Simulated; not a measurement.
All-electron atom: the lanthanum ion La+ in [Xe] 5d1.75 4f0.25 (fractional occupations, a model configuration).

Calculated with a radial shooting solver on a logarithmic mesh with Libxc functionals: scalar-relativistic Kohn-Sham, BLYP, spin-polarised, spherical densities, finite nucleus; open shells are filled with parallel spins first (spin-orbit coupling, left out, can overturn this in heavy ions); Fermi nuclear charge, rms radius 4.855 fm.

Energy parts (eV):
total: -231118.20
kinetic: 244456.73
electron-nucleus: -559159.53
Hartree: 89132.33
exchange-correlation: -5547.73

Orbitals (lengths in bohr, moments of r in powers of bohr; <r^-3> diverges for s and p1/2):
orbital  occ.  eigenvalue (eV)  <r^-3>   <1/r>      <r^2>
1s up       1        -38755.54       -   62.01  0.0008537
1s down     1        -38755.54       -   62.01  0.0008537
2s up       1        -6171.052       -   14.28    0.01362
2s down     1        -6171.009       -   14.28    0.01362
2p up       3        -5531.774    7489   13.55    0.01084
2p down     3        -5531.741    7490   13.55    0.01084
3s up       1        -1320.728       -   5.170    0.09295
3s down     1        -1320.658       -   5.170    0.09295
3p up       3        -1116.577    1485   4.900    0.09298
3p down     3        -1116.505    1486   4.900    0.09297
3d up       5        -823.0526   203.9   4.647    0.07972
3d down     5        -822.9781   203.9   4.647    0.07971
4s up       1        -267.9577       -   2.150     0.4834
4s down     1        -267.7268       -   2.150     0.4834
4p up       3        -201.6132   316.8   1.982     0.5472
4p down     3        -201.3865   316.7   1.982     0.5472
4d up       5        -105.6432   35.43   1.721     0.6869
4d down     5        -105.4144   35.43   1.721     0.6865
4f up    0.25          -6.8021   3.424   1.101      2.187
4f down     0          -6.4114   3.485   1.112      2.111
5s up       1         -41.9678       -  0.8416      2.778
5s down     1         -41.4007       -  0.8458      2.755
5p up       3         -25.7648   44.56  0.7125      3.817
5p down     3         -25.0569   45.33  0.7169      3.785
5d up    1.75          -7.1222   2.171  0.4382      10.32
5d down     0          -6.3530   2.106  0.4305      10.92

The highest occupied level is 4f up at -6.802 eV. The density falls to 0.001 e/bohr^3 at r = 4.39 bohr. The electron density at the nucleus is 3.649e+05 e/bohr^3 (large components only).

Time and hardware: the run behind this took 0.26 s of wall time on one thread (processor not recorded).
